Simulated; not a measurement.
**A small benchmark: dipole moment**

6 molecules with halogens; the dipole moment in D, computed less measured. Shapes, held fixed at every level: PBE0-D4/def2-TZVP. No vibrational averaging. Dipoles are compared by magnitude; molecules under 1 D, whose direction can flip, are left out. Programs: an electronic-structure code. Measured values: NIST CCCBDB.

Levels: A = PBE-D4/def2-TZVPP; B = r2SCAN-D4/def2-TZVPP; C = wB97M-V/def2-TZVPP.

```
                         molecule  measured      A      B      C
                 BrF (SMILES FBr)      1.42  -0.18  -0.17  +0.02
             CH3Br (bromomethane)      1.81  +0.02  +0.14  +0.08
             CH3I (methyl iodide)      1.62  +0.03  +0.15  +0.05
        SO2F2 (sulfuryl fluoride)      1.12  -0.01  +0.02  +0.04
        C2HF3 (trifluoroethylene)      1.40  -0.31  -0.26  -0.18
C4H9Cl (2-chloro-2-methylpropane)      2.13  -0.04  +0.10  +0.03
```

Problem. Which level does best on this set, which worst, and which err to one side?

Solution. 
```csv
level,kind,mean error,mean absolute error,worst case
PBE-D4/def2-TZVPP,GGA,-0.082,0.098,C2HF3
r2SCAN-D4/def2-TZVPP,meta-GGA,-0.003,0.140,C2HF3
wB97M-V/def2-TZVPP,range-separated hybrid,+0.007,0.067,C2HF3
```

On this set wB97M-V/def2-TZVPP has the smallest mean absolute error and r2SCAN-D4/def2-TZVPP the largest. PBE-D4/def2-TZVPP is too low in 4 of 6; r2SCAN-D4/def2-TZVPP is too high in 4 of 6; wB97M-V/def2-TZVPP is too high in 5 of 6. All levels miss C2HF3 on one side, which points to its shape or to the tabulated value. The tabulated value of C2HF3 is in doubt (older tables, estimates, or at odds with other calculations) and kept here. Over the 5 molecules whose values aren't doubted the mean absolute errors are A 0.056; B 0.116; C 0.044. The smallest two are near a tie. For atoms past krypton def2 sets carry core potentials with scalar relativity. Relativity is left out for Br. The set is small.

Wall time of the runs with 2 to 14 atoms in the input: PBE-D4/def2-TZVPP single point (6 runs), 0.5 to 2 s each; r2SCAN-D4/def2-TZVPP single point (6 runs), 0.9 to 3.6 s each; wB97M-V/def2-TZVPP single point (6 runs), 1.6 to 9 s each; PBE0-D4/def2-TZVP vibrational analysis (6 runs), 7 s to 2.4 min each. They ran on 2 to 4 threads of various AMD EPYC, Arm Neoverse and Intel Xeon processors (where recorded). The times give a sense of scale, and aren't a controlled comparison. Some hosts were shared, so the times are rough. The program was a development build.
